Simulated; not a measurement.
Saddle point of CH₇FSSi, singlet (CH₆SSi ([CH3][SiH2][SH]) + HF → CH₅FSi ([CH3][SiH2][F]) + H₂S; bonds formed: Si1–F7, S2–H6; bonds broken: Si1–S2, H6–F7), PBE0-D4/def2-TZVP structure:

Si1  (-0.600, 0.236, -0.402)
S2  (0.842, -1.744, -0.561)
H3  (-0.583, 0.448, -1.866)
H4  (-1.841, 0.825, 0.176)
C5  (0.717, 1.204, 0.515)
H6  (-0.777, -1.965, -0.441)
F7  (-1.724, -1.377, -0.330)
H8  (1.065, -1.859, 0.760)
H9  (0.430, 2.261, 0.513)
H10  (0.766, 0.887, 1.561)
H11  (1.707, 1.084, 0.074)
(Å)

Energies are electronic, without zero-point energy. Barriers and step energies count from the start structure reached by relaxing down the imaginary mode; all methods use the PBE0-D4 structures, on which another method's saddle can fall below an end. Basis: def2-TZVPP, with def2-QZVPP for the basis limit; cores frozen in the correlated methods. B3LYP uses VWN-RPA correlation. Extrapolation: Hartree–Fock as exp(−7.88 √X), correlation as X^−2.97.

| method | barrier (kcal/mol) | step energy (kcal/mol) |
| --- | --- | --- |
| SPW92 | 18.31 | -10.45 |
| PBE-D4 | ? | -11.16 |
| BLYP-D4 | 27.22 | -14.98 |
| r2SCAN-D4 | ? | -14.62 |
| B97M-V | 30.22 | -17.09 |
| PBE0-D4 | 29.49 | -12.11 |
| B3LYP-D4 | 30.58 | -15.71 |
| r2SCAN0-D4 | 30.38 | -14.64 |
| BHLYP-D4 | 35.33 | -17.39 |
| CAM-B3LYP-D4 | 30.83 | -17.38 |
| wB97X-V | 31.16 | -15.80 |
| wB97M-V | ? | -15.75 |
| B2PLYP | 31.70 | -16.39 |
| PBE-QIDH | 32.11 | -13.59 |
| RPA on PBE | 31.25 | -17.17 |
| HF | 46.87 | -21.66 |
| MP2 | 31.46 | -14.61 |
| CCSD | 35.46 | -16.88 |
| CCSD(T) | 32.78 | -15.79 |

Problem. Fill in the withheld barriers. (To be estimated.)

Solution. The calculation gives: wB97M-V 29.64; PBE-D4 24.86; r2SCAN-D4 26.90 kcal/mol. Each is the energy of the saddle less that of the start structure, by the same method.

For comparison, the barrier by CCSD(T) at an estimated basis limit (MP2 extrapolated from triple and quadruple zeta, plus CCSD(T) − MP2 in triple zeta) is 32.78 kcal/mol.

No T1 diagnostic of these runs exceeds 0.013.

Labels in which every atom is bracketed show which atoms are joined, not bond orders.

For scale, one of the runs: CCSD(T)/def2-TZVPP, 244 basis functions, launched by `dft run in.yaml --threads 4 --pin off --events-out ev --progress --plain --max-ram 9574MiB`. The run took 2.3 min on 4 CPU threads of an Intel Xeon (shared host), with 4.7 GiB of host memory at its peak.
